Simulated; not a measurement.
Reactions of `O[SiH](O)S`.

Calculated with an electronic-structure code (gas phase, PBE0-D4/def2-TZVP geometries, no zero-point term in ΔE). CCSD(T)/CBS is the MP2 limit (def2-TZVPP, def2-QZVPP) plus CCSD(T) − MP2 in def2-TZVPP, frozen cores. This one scheme is used for every species. One conformer a species, not always the lowest. Close contacts that the SMILES don't draw, and that count in the energies: S···B 2.13 Å in `CB[SiH](O)S`.

(1) Order these by ΔE at CCSD(T)/CBS, lowest first. (Estimate.)
A. `O[SiH](O)S` + `N[SiH2]CBCl` → `N[SiH2][SiH](O)S` + `OCBCl`
B. `O[SiH](O)S` + `O=CB(F)F` → `O=C[SiH](O)S` + `OB(F)F`
C. `O[SiH](O)S` + `[SiH3][SiH3]` → `O[SiH](S)[SiH2][SiH3]` + H₂O
D. `O[SiH](O)S` + CH₃OH → `CO[SiH](O)O` + H₂S
E. `O[SiH](O)S` + `O[SiH2]C[SiH2]O` → `O[SiH2]C[SiH](O)O` + `O[SiH2]S`
F. `O[SiH](O)S` + PH₃ → `O[SiH](P)S` + H₂O
G. `O[SiH](O)S` + `N[SiH](Cl)Cl` → `O[SiH](O)N[SiH](Cl)Cl` + H₂S
H. `O[SiH](O)S` + `CBBF` → `CB[SiH](O)S` + `OBF`

Largest T1 diagnostic: 0.015, for `O=CB(F)F`.

Results:

(1) D (-0.58 eV), H (-0.42 eV), B (-0.27 eV), G (-0.18 eV), E (-0.05 eV), F (+0.87 eV), C (+1.10 eV), A (+2.48 eV).

Wall-clock times of runs on species here: PBE0-D4/def2-TZVP vibrational analysis (16 runs), 0.8 s to 2.9 min each. They ran on 2 to 4 threads of various AMD EPYC, Arm Neoverse and Intel Xeon processors (where recorded). Some shared hosts; development build.
